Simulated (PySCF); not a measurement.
Unrelated species, one level of theory. Computed, not measured: TDDFT CAM-B3LYP/def2-SVPD, vertical, gas phase, core orbitals frozen in the response in PySCF. Geometries: GFN2-xTB; one conformer of each isolated species. Triplets are in the Tamm–Dancoff approximation. 'Strongest' means the level of largest summed f among the lowest 8 singlets; it needn't be the same kind of state in each.

Task: Rank by computed energy of the strongest computed level, lowest first.
A. `C=C([SiH2][SiH2]N)SC`
B. `C=C1C=C1Cl`
C. `N#CCC1C=C1`
D. `N1[SiH2]N([SiH2]1)CC(=C)F`
E. `COC(=O)c1nnco1`
F. `C=CC[Si@H](S)N[SiH3]`

Result: A (5.34 eV), E (6.07 eV), D (6.29 eV), C (6.51 eV), F (6.72 eV), B (7.20 eV).

| SMILES | strongest (eV) | S1 (eV) | T1 (eV) | first f ≥ 0.01 (nm) | LUMO (eV) | S1 mainly |
| --- | --- | --- | --- | --- | --- | --- |
| C=C([SiH2][SiH2]N)SC | 5.34 | 5.34 | 3.67 | 232 | 0.48 | H→L (69%) |
| COC(=O)c1nnco1 | 6.07 | 4.95 | 4.14 | 204 | -1.00 | H→L (91%) |
| C=C(F)CN1[SiH2]N[SiH2]1 | 6.29 | 5.15 | 4.46 | 197 | 0.34 | H→L (93%) |
| N#CCC1C=C1 | 6.51 | 6.43 | 4.15 | 190 | 0.52 | H-1→L (83%) |
| C=CC[Si@H](S)N[SiH3] | 6.72 | 6.32 | 4.33 | 195 | 0.78 | H-2→L (19%) |
| C=C1C=C1Cl | 7.20 | 4.72 | 3.46 | 263 | 0.37 | H→L (98%) |

H and L stand for HOMO and LUMO.

- `C=C([SiH2][SiH2]N)SC`: Löwdin shares by element: HOMO sulfur 48%, carbon 44%; LUMO silicon 44%, carbon 8% or more, nitrogen 7% (atoms not listed hold the other 41%).
- `COC(=O)c1nnco1`: Löwdin shares by element: HOMO nitrogen 80%, carbon 15% or more; LUMO carbon 33% or more, nitrogen 16% or more, oxygen 15% or more (atoms not listed hold the other 36%).
- `C=C(F)CN1[SiH2]N[SiH2]1`: Löwdin shares by element: HOMO nitrogen 63%, carbon 14% or more (atoms not listed hold the other 24%); LUMO silicon 38%, nitrogen 7% or more, hydrogen 7% or more (atoms not listed hold the other 47%).
- `N#CCC1C=C1`: Löwdin shares by element: HOMO carbon 81% or more (atoms not listed hold the other 19%); LUMO carbon 70% or more, hydrogen 15% or more.
- `C=CC[Si@H](S)N[SiH3]`: Löwdin shares by element: HOMO sulfur 36%, carbon 26% or more, nitrogen 9% (atoms not listed hold the other 29%); LUMO silicon 34%, sulfur 8%, carbon 6% or more (atoms not listed hold the other 52%).
- `C=C1C=C1Cl`: Löwdin shares by element: HOMO carbon 86%; LUMO carbon 70% or more, chlorine 14%, hydrogen 9% or more.

Cost: 6 timed runs behind this (TDDFT CAM-B3LYP/def2-SVPD; inputs of 8 to 18 atoms) took 11 s to 3.1 min of wall time each (median 56 s), on one thread of various AMD EPYC and Intel Xeon processors (where recorded). Some hosts were shared with other jobs.
